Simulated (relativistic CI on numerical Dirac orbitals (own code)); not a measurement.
Calculated levels, Db⁴⁵⁺

Method of calculation: Dirac-Coulomb-Breit CI, separate exchange-only KLI orbitals for each configuration, model QED, unscaled Slater integrals (own radial code, finite nucleus).

CI space (outside the closed core [Kr]): 4d¹⁰4f¹⁴, 4d¹⁰4f¹³5s, 4d¹⁰4f¹²5s², 4d¹⁰4f¹³5p, 4d¹⁰4f¹²5s5p, 4d¹⁰4f¹³5d, 4d⁹4f¹⁴5s, 4d¹⁰4f¹²5p², 4d¹⁰4f¹²5s5d, 4d⁹4f¹³5s², 4d¹⁰4f¹³5f, 4d¹⁰4f¹²5p5d, 4d⁹4f¹³5s5p, 4d⁹4f¹⁴5p, 4d¹⁰4f¹³6s, 4d¹⁰4f¹³5g. Levels of other configurations are missing.

```tsv
No.	Configuration	Term	J	E (Ry)	%	Landé g	Lifetime (s)	jj configuration (%)
1	4d¹⁰4f¹⁴	¹S	0	0.0000	100			closed (100)
2	4d¹⁰4f¹³5s	³F°	4	23.8360	100	1.243		4f7/2^7 5s (100)
3	4d¹⁰4f¹³5s	¹F°	3	23.9192	53	1.031		4f7/2^7 5s (100)
4	4d¹⁰4f¹³5s	³F°	2	25.7452	100	0.657	7.43e-06	4f5/2^5 4f7/2^8 5s (100)
5	4d¹⁰4f¹³5s	³F°	3	25.8143	53	1.036		4f5/2^5 4f7/2^8 5s (100)
6	4d¹⁰4f¹³5p	³D	3	31.0278	56	1.200	1.41e-11	4f7/2^7 5p1/2 (100)
7	4d¹⁰4f¹³5p	³G	4	31.0924	42	1.074	1.38e-11	4f7/2^7 5p1/2 (100)
8	4d¹⁰4f¹³5p	³G	3	32.9524	74	0.814	1.39e-11	4f5/2^5 4f7/2^8 5p1/2 (100)
9	4d¹⁰4f¹³5p	³F	2	33.0703	43	0.886	1.34e-11	4f5/2^5 4f7/2^8 5p1/2 (100)
10	4d¹⁰4f¹³5p	³G	5	44.5026	100	1.193	5.72e-13	4f7/2^7 5p3/2 (100)
11	4d¹⁰4f¹³5p	¹D	2	44.5136	54	1.055	6.15e-13	4f7/2^7 5p3/2 (99)
12	4d¹⁰4f¹³5p	¹F	3	44.6502	43	1.133	5.81e-13	4f7/2^7 5p3/2 (100)
13	4d¹⁰4f¹³5p	³F	4	44.8008	72	1.174	5.53e-13	4f7/2^7 5p3/2 (100)
14	4d¹⁰4f¹³5p	³D	1	46.2552	100	0.488	6.12e-13	4f5/2^5 4f7/2^8 5p3/2 (100)
15	4d¹⁰4f¹³5p	³G	4	46.4776	54	1.030	5.72e-13	4f5/2^5 4f7/2^8 5p3/2 (100)
16	4d¹⁰4f¹³5p	³F	2	46.5665	54	0.866	5.73e-13	4f5/2^5 4f7/2^8 5p3/2 (99)
17	4d¹⁰4f¹³5p	³F	3	46.6872	49	0.988	5.55e-13	4f5/2^5 4f7/2^8 5p3/2 (100)
18	4d¹⁰4f¹²5s²	³H	6	48.4900	93	1.147		4f7/2^6 (98)
19	4d¹⁰4f¹²5s²	³F	4	48.6410	60	1.135	3.14e-07	4f7/2^6 (99)
20	4d¹⁰4f¹²5s²	¹D	2	49.1888	53	1.066	7.51e-07	4f7/2^6 (98)
21	4d¹⁰4f¹²5s²	³P	0	50.0886	59			4f7/2^6 (97)
22	4d¹⁰4f¹²5s²	³H	5	50.3382	100	1.025	3.60e-06	4f5/2^5 4f7/2^7 (100)
23	4d¹⁰4f¹²5s²	¹G	4	50.5255	37	1.030	3.88e-07	4f5/2^5 4f7/2^7 (99)
24	4d¹⁰4f¹²5s²	³F	3	50.5729	100	1.075	9.54e-07	4f5/2^5 4f7/2^7 (100)
25	4d¹⁰4f¹²5s²	³P	2	51.0574	57	1.146	2.02e-06	4f5/2^5 4f7/2^7 (96)
26	4d¹⁰4f¹²5s²	¹I	6	51.1547	93	1.003		4f5/2^5 4f7/2^7 (98)
27	4d¹⁰4f¹²5s²	³P	1	51.3876	99	1.493		4f5/2^5 4f7/2^7 (99)
28	4d¹⁰4f¹²5s²	³H	4	52.3454	69	0.860	1.00e-06	4f5/2^4 4f7/2^8 (99)
29	4d¹⁰4f¹²5s²	¹D	2	52.8255	44	0.931	8.27e-08	4f5/2^4 4f7/2^8 (97)
30	4d¹⁰4f¹²5s²	¹S	0	53.9986	59			4f5/2^4 4f7/2^8 (97)
```

Energies count from the lowest computed level; ° marks odd parity; lifetimes are radiative, by E1, M1, E2, M2 decay to levels of this space only; some are left blank where a channel outside the calculation adds to the decay or the decay crosses a small, uncertain gap. Filled j subshells are mostly left out of the jj labels.

The mean weight of the leading LS term, summed over parents, in these 30 levels is 69 %, and that of the leading jj configuration (from the same eigenvectors) 99 %, so jj coupling describes them better and the LS labels are nominal.

At this charge energies of transitions that change n are usually good to better than 1 %, and those within a shell (Δn = 0) to a few per cent.

LS names give the leading component of a level, which can be under half, so a name can repeat, a term be missing and a line seem to break the LS rules.

Time and hardware: the run behind this took 1.7 s of wall time on one thread (processor not recorded).
